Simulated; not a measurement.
`CN1[SiH2]C1F` + `C=C(N)O` → `C=C(N)OC` + `FC1N[SiH2]1`  (substitution at a C–N bond)

Computed with an electronic-structure code on PBE0-D4/def2-TZVP structures; ΔE is electronic, products minus reactants. CBS: MP2 limit from def2 TZ/QZ plus the TZ coupled-cluster correction, frozen cores. DFT in def2-TZVPP. B3LYP here is the variant with VWN-RPA as its local correlation; programs differ in this. Each species was taken in one conformer, which may not be the lowest.

`CN1[SiH2]C1F`:

Z-matrix (Å, degrees):
```
C
N 1 1.434
H 1 1.097 2 111.3
H 1 1.094 2 111.1 3 -120.8
H 1 1.091 2 109.6 3 119.7
Si 2 1.691 1 154.9 3 -94.7
C 2 1.409 1 128.7 3 50.1
H 6 1.481 2 119.1 1 -99.3
H 6 1.486 2 120.0 1 44.6
F 7 1.390 2 115.5 1 80.7
H 7 1.094 2 118.2 1 -48.0
```

`C=C(N)O`:

```xyz
9

C     0.754    0.549   -0.754
C    -0.097    0.067    0.159
N    -0.156   -1.231    0.612
O    -1.011    0.819    0.820
H     1.447   -0.103   -1.267
H     0.793    1.607   -0.974
H    -1.077   -1.523    0.897
H     0.313   -1.901    0.028
H    -0.966    1.716    0.480
```

`C=C(N)OC`:

```xyz
12

C    -1.090   -0.641    0.527
C    -0.013   -0.564   -0.266
N     0.418   -1.557   -1.126
O     0.855    0.466   -0.320
C     0.607    1.560    0.530
H    -1.728   -1.512    0.480
H    -1.335    0.127    1.242
H    -0.291   -2.230   -1.365
H     0.907   -1.201   -1.932
H     1.394    2.285    0.332
H    -0.369    2.009    0.319
H     0.644    1.257    1.581
```

`FC1N[SiH2]1`:

```xyz
8

F     1.549   -1.297   -0.387
C     0.655   -0.260   -0.561
N    -0.704   -0.593   -0.310
Si   -0.225    0.576    0.835
H     0.903    0.242   -1.497
H    -1.384   -0.797   -1.023
H    -0.665    1.987    0.700
H    -0.129    0.141    2.244
```

```csv
level,ΔE (kJ/mol),difference from CCSD(T)/CBS
PBE-D4,22.5,3.9
r2SCAN-D4,19.5,0.9
PBE0-D4,22.5,3.9
B3LYP-D4,20.3,1.7
ωB97X-V,18.1,-0.5
ωB97M-V,18.3,-0.3
B2PLYP,19.6,1.0
PBE,22.2,3.6
PBE0,22.2,3.6
HF/def2-TZVPP,18.0,-0.6
MP2/def2-TZVPP,21.5,2.9
SCS-MP2/def2-TZVPP,20.0,1.4
CCSD/def2-TZVPP,18.6,0.0
CCSD(T)/def2-TZVPP,18.2,-0.4
SCS-MP2/def2-QZVPP,20.2,1.6
CCSD/CBS(def2),19.0,0.4
CCSD(T)/CBS,18.6,0
```

Largest T1 diagnostic among the species: 0.013.

CCSD(T)/CBS has its own doubt, a few kJ/mol and more with outer-core shells, so smaller differences from it don't rank the levels.

Wall-clock times of runs on species here (8 to 12 atoms): PBE-D4/def2-TZVPP single point (4 runs), 2.5 to 4 s each; B3LYP-D4/def2-TZVPP single point (4 runs), 4.3 to 6.5 s each; wB97X-V/def2-TZVPP single point (4 runs), 8 to 12 s each; wB97M-V/def2-TZVPP single point (4 runs), 11 to 16 s each; PBE0-D4/def2-TZVP relaxation (4 runs), 37 to 71 s each; PBE0-D4/def2-TZVP vibrational analysis (3 runs), 98 s to 3.6 min each. They ran on 2 to 4 threads of Arm Neoverse N1 or Arm Neoverse V1. The hosts were shared with other jobs. The program was a development build.
